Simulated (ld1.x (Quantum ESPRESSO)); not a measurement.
## Plane-wave convergence, RRKJ potential for Ne

* Element: neon (Ne)
* Generator: ld1.x (Quantum ESPRESSO) 7.5
* Type: norm-conserving RRKJ (Kleinman–Bylander form)
* Functional: PBE
* Relativity: scalar-relativistic
* Frozen core: [He]
* Valence charge: 8
* Reference configuration: 2s2 2p5.5 (charge +0.5)
* Partial waves: 2s (bound): rc 0.70 bohr; 3d channel at 0.1 Ry: rc 0.90 bohr; 2p (bound): rc 0.90 bohr
* Local potential: the p channel
* Core correction: a·sin(br)/r model core inside 0.55 bohr
* rho0: 0.005

The pseudo-atom Hamiltonian at the reference potential is diagonalised in spherical Bessel functions j_l(qr) that vanish at 20 bohr, with q² up to the cutoff. All-electron valence levels (Ry): 2s -3.3498, 2p -1.6400.

Q: How do the lowest levels (Ry) of each channel move with the cutoff, and are there ghosts?

A:

```csv
cutoff (Ry),s #1,d #1,d #2,p #1,f #1,f #2,Σ f·Δε (mRy)
8,-2.5877,-0.0071,0.0873,-0.3001,0.0434,0.1726,8893.8
25,-2.7312,-0.0072,0.0872,-0.6932,0.0434,0.1726,6445.1
50,-2.9398,-0.0072,0.0872,-1.1751,0.0434,0.1726,3377.5
100,-3.2167,-0.0072,0.0872,-1.5941,0.0434,0.1726,519.2
180,-3.3379,-0.0072,0.0872,-1.6395,0.0434,0.1726,27.3
400,-3.3499,-0.0072,0.0872,-1.6401,0.0434,0.1726,0.0
```

Result: no extra level below or beside the all-electron valence levels (s, d, p, f tested); 10 mRy is reached at 230 Ry and 1 mRy at 300 Ry.

Time and hardware: the run behind this needed 1.1 s on one thread (processor not recorded).
